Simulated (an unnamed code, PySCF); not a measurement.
This PySCF input computes a r2SCAN/def2-TZVPD energy:

```python
from pyscf import gto, scf, dft

mol = gto.M(
    atom='''
    N     0.17179256    0.21719815    0.17938509
    H    -0.29166902   -0.45401269    0.77957238
    H    -0.53335689    0.68929411   -0.37327670
    H     0.78301799   -0.28839223   -0.45016018
    H    -1.16053999   -1.46727622   -1.21183115
    ''',
    basis='def2-tzvpd',
    charge=0,
    spin=1,
    verbose=4,
)

mf = dft.UKS(mol, xc='r2scan').density_fit(auxbasis='def2-universal-jkfit')
mf.grids.level = 4
mf.conv_tol = 1e-9
mf.max_cycle = 100
mf.max_memory = 1500
mf.kernel()
if not mf.converged:
    mf = mf.newton()
    mf.kernel(mf.make_rdm1())
for _ in range(2):
    mo, _, stable, _ = mf.stability(return_status=True)
    if stable:
        break
    mf.kernel(mf.make_rdm1(mo, mf.mo_occ))
mf.analyze()
```

Write an input for the same energy in the unnamed code and say what it gives.


Unnamed-code input:
```yaml
crystal:
  periodic: [false, false, false]
  atoms:
    - {symbol: N, position_ang: [0.17179256, 0.21719815, 0.17938509]}
    - {symbol: H, position_ang: [-0.29166902, -0.45401269, 0.77957238]}
    - {symbol: H, position_ang: [-0.53335689, 0.68929411, -0.37327670]}
    - {symbol: H, position_ang: [0.78301799, -0.28839223, -0.45016018]}
    - {symbol: H, position_ang: [-1.16053999, -1.46727622, -1.21183115]}
basis:
  gaussian:
    orbitals: def2-TZVPD
hamiltonian:
  xc: {name: r2SCAN}
magnetization: {spin_polarized: true, initial_magnetization: 1}
output: {forces: true}
```
It gives -57.04971 Eh, and PySCF -57.04977 Eh, a difference of 0.06 mEh, from the treatment of integrals and grids.
